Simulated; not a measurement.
Two members of one family (Series InCl2X), computed with an electronic-structure code in the gas phase; def2 core potentials for In, no spin–orbit coupling. Binding counts from free atoms in the multiplicity of their measured ground term, without zero-point energy. A dash marks a value that wasn't run or was left out as unsound. The structures are stationary points that may keep the symmetry of their start.

First: InCl2Me (singlet, charge 0, r2SCAN-D4/def2-SVP geometry).

```xyz
7

In    0.454    0.834   -0.301
Cl    0.699    1.472   -2.552
Cl    1.397    2.432    1.146
C    -0.511   -0.965    0.347
H    -1.591   -0.768    0.404
H    -0.130   -1.243    1.339
H    -0.317   -1.762   -0.382
```

| level | HOMO (eV) | LUMO (eV) | gap (eV) | vertical triplet (eV) | binding per atom (eV) |
| --- | --- | --- | --- | --- | --- |
| PBE-D4/def2-TZVP | -7.24 | -2.69 | 4.55 | 4.36 | 3.27 |
| r2SCAN-D4/def2-TZVP | -7.56 | -2.46 | 5.10 | 4.55 | 3.26 |
| r2SCANh-D4/def2-TZVP | -8.04 | -2.15 | 5.88 | – | 3.24 |
| PBE0-D4/def2-SVP | -8.40 | -1.62 | 6.78 | – | 3.24 |
| CAM-B3LYP-D4/def2-TZVP | -9.84 | -0.89 | 8.95 | – | 3.21 |

Second: InCl2(vinyl) (singlet, charge 0, r2SCAN-D4/def2-SVP geometry).

```xyz
8

In    0.616    1.058   -0.819
Cl    1.028    3.347   -1.106
Cl    1.528   -0.282   -2.525
C    -0.448    0.087    0.745
C    -0.575   -1.246    0.720
H    -0.884    0.681    1.557
H    -0.148   -1.862   -0.081
H    -1.117   -1.783    1.509
```

**Question.** Estimate how these quantities change from the first to the second (second minus first).

**Answer.** 
| level | Δ HOMO (eV) | Δ LUMO (eV) | Δ gap (eV) | Δ vertical triplet (eV) | Δ binding per atom (eV) |
| --- | --- | --- | --- | --- | --- |
| PBE-D4/def2-TZVP | -0.03 | -0.11 | -0.08 | -0.21 | 0.42 |
| r2SCAN-D4/def2-TZVP | -0.02 | -0.17 | -0.15 | -0.68 | 0.38 |
| r2SCANh-D4/def2-TZVP | -0.02 | -0.19 | -0.17 | – | 0.37 |
| PBE0-D4/def2-SVP | -0.03 | -0.24 | -0.21 | – | 0.41 |
| CAM-B3LYP-D4/def2-TZVP | -0.02 | -0.19 | -0.17 | – | 0.38 |

Wall time of the runs with 7 to 8 atoms in the input: PBE0-D4/def2-SVP single point (2 runs), 0.95 to 1.7 s each; PBE-D4/def2-TZVP single point (6 runs), 1.5 to 11 s each; CAM-B3LYP-D4/def2-TZVP single point (2 runs), 2 to 4.4 s each; PBE0-D4/def2-TZVP single point (2 runs), 1.8 to 6 s each; r2SCANh-D4/def2-TZVP single point (2 runs), 3 to 6.5 s each; r2SCAN-D4/def2-TZVP single point (5 runs), 2.8 to 11 s each; r2SCAN-D4/def2-SVP relaxation (2 runs), 7.5 to 36 s each. They ran on 2 to 4 threads of AMD EPYC 7R13 or Arm Neoverse V2. Each time covers all that its run computed. The hosts were shared, so the times are rough. The program was a development build.
